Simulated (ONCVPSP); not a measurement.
## Logarithmic derivatives: Th, ONCV

thorium, optimised norm-conserving Vanderbilt (ONCV), made with ONCVPSP 4.0.1 (LDA (Perdew-Wang 92), fully relativistic). Core [Xe] 4f14 5d10, reference 6s2 6p6 6d2 7s2. Waves: 6s+7s: rc 2.80 bohr, ncon 3, nbas 8, qcut 4 1/bohr, 3 projectors, debl 1.7 Ha; 6p: rc 2.20 bohr, ncon 4, nbas 8, qcut 4.2 1/bohr, 2 projectors, debl 2 Ha; 6d: rc 2.60 bohr, ncon 3, nbas 7, qcut 4.1 1/bohr, 2 projectors, debl 2.4 Ha; f scattering state at 0.07 Ha: rc 2.75 bohr, ncon 3, nbas 7, qcut 3.6 1/bohr, 2 projectors, debl 3.5 Ha. Local part: polynomial inside 2.00 bohr (lpopt 3, dvloc0 0 Ha). Core correction: Teter function, fcfact 1.75, rcfact 2.06.

Open shells are filled in proportion to 2j + 1.

In the f channel the program set the typed energies aside and used -0.131, 3.369 Ha (j = l + 1/2; the other j can differ).

The phase is arctan(r·R′/R) of the radial function R(r), unwrapped; energies in Ha, scanned from -3 to 5 Ha. A pole is an energy at which the radial function vanishes at the test radius. The pseudo phase is shifted by a multiple of π to meet the all-electron one at the reference energy, and phase errors are pseudo minus all-electron; the curves can meet again beyond the range given. Levels narrower than the energy grid can be missing from the lists of poles.

Q: For each channel, where are the poles, and over which energies does the pseudopotential scatter like the atom?

A:

| channel | radius (bohr) | reference energy (Ha) | poles, all-electron | poles, pseudo | unbroken range about the reference energy with phases within 0.05 rad | phase error 1 Ha above the reference energy (rad) |
| --- | --- | --- | --- | --- | --- | --- |
| s | 2.83 | -0.17 | -1.62, 1.76 | -1.62, 1.76, 4.31 | below 3.3 | -0.000 |
| p3/2 | 2.23 | -0.79 | 0.21 | 0.21 | below 2.6 | -0.000 |
| p1/2 | 2.23 | -1.08 | -0.42 | -0.42, 4.98 | the whole range | -0.000 |
| d5/2 | 2.64 | -0.11 | 0.91 | 0.91, 4.75 | below 4.9 | -0.001 |
| d3/2 | 2.64 | -0.13 | 0.81 | 0.81, 4.70 | the whole range | -0.001 |
| f7/2 | 2.78 | -0.13 | -0.01, 2.45 | 0.23, 4.36 | -0.2 to -0.1 | +1.620 |
| f5/2 | 2.78 | -0.13 | -0.05, 2.41 | 0.17, 4.36 | -0.2 to -0.1 | +1.741 |

Note: ghosts flagged at negative energy: f7/2 at -5856.7 eV, f5/2 at -11134.5 eV; GHOST(+) flagged for s at 114.2 eV, f5/2 at 459.4 eV, f7/2 at 460.4 eV. A true bound ghost makes a file unfit for plane-wave use.

Phases in the p3/2 channel:

```json
{"E (Ha)": "-2.98", "all-electron": "1.260", "pseudo": "1.259"}
{"E (Ha)": "-2.76", "all-electron": "1.230", "pseudo": "1.229"}
{"E (Ha)": "-2.54", "all-electron": "1.190", "pseudo": "1.190"}
{"E (Ha)": "-2.32", "all-electron": "1.137", "pseudo": "1.136"}
{"E (Ha)": "-2.10", "all-electron": "1.058", "pseudo": "1.057"}
{"E (Ha)": "-1.88", "all-electron": "0.933", "pseudo": "0.932"}
{"E (Ha)": "-1.66", "all-electron": "0.711", "pseudo": "0.710"}
{"E (Ha)": "-1.44", "all-electron": "0.282", "pseudo": "0.280"}
{"E (Ha)": "-1.22", "all-electron": "-0.384", "pseudo": "-0.385"}
{"E (Ha)": "-1.00", "all-electron": "-0.909", "pseudo": "-0.909"}
{"E (Ha)": "-0.78", "all-electron": "-1.185", "pseudo": "-1.185"}
{"E (Ha)": "-0.56", "all-electron": "-1.337", "pseudo": "-1.337"}
{"E (Ha)": "-0.34", "all-electron": "-1.432", "pseudo": "-1.432"}
{"E (Ha)": "-0.12", "all-electron": "-1.498", "pseudo": "-1.498"}
{"E (Ha)": "0.10", "all-electron": "-1.549", "pseudo": "-1.549"}
{"E (Ha)": "0.32", "all-electron": "-1.591", "pseudo": "-1.591"}
{"E (Ha)": "0.54", "all-electron": "-1.628", "pseudo": "-1.628"}
{"E (Ha)": "0.76", "all-electron": "-1.663", "pseudo": "-1.663"}
{"E (Ha)": "0.98", "all-electron": "-1.699", "pseudo": "-1.699"}
{"E (Ha)": "1.20", "all-electron": "-1.738", "pseudo": "-1.738"}
{"E (Ha)": "1.42", "all-electron": "-1.784", "pseudo": "-1.784"}
{"E (Ha)": "1.64", "all-electron": "-1.840", "pseudo": "-1.841"}
{"E (Ha)": "1.86", "all-electron": "-1.917", "pseudo": "-1.918"}
{"E (Ha)": "2.08", "all-electron": "-2.032", "pseudo": "-2.035"}
{"E (Ha)": "2.30", "all-electron": "-2.222", "pseudo": "-2.234"}
{"E (Ha)": "2.52", "all-electron": "-2.575", "pseudo": "-2.613"}
{"E (Ha)": "2.74", "all-electron": "-3.172", "pseudo": "-3.255"}
{"E (Ha)": "2.96", "all-electron": "-3.757", "pseudo": "-3.837"}
{"E (Ha)": "3.18", "all-electron": "-4.094", "pseudo": "-4.154"}
{"E (Ha)": "3.40", "all-electron": "-4.276", "pseudo": "-4.324"}
{"E (Ha)": "3.62", "all-electron": "-4.384", "pseudo": "-4.427"}
{"E (Ha)": "3.84", "all-electron": "-4.455", "pseudo": "-4.495"}
{"E (Ha)": "4.06", "all-electron": "-4.505", "pseudo": "-4.546"}
{"E (Ha)": "4.28", "all-electron": "-4.543", "pseudo": "-4.586"}
{"E (Ha)": "4.50", "all-electron": "-4.573", "pseudo": "-4.621"}
{"E (Ha)": "4.72", "all-electron": "-4.597", "pseudo": "-4.652"}
{"E (Ha)": "4.94", "all-electron": "-4.617", "pseudo": "-4.684"}
```

Cost: the ONCVPSP run behind this took 10 s of wall time on one thread (processor not recorded).
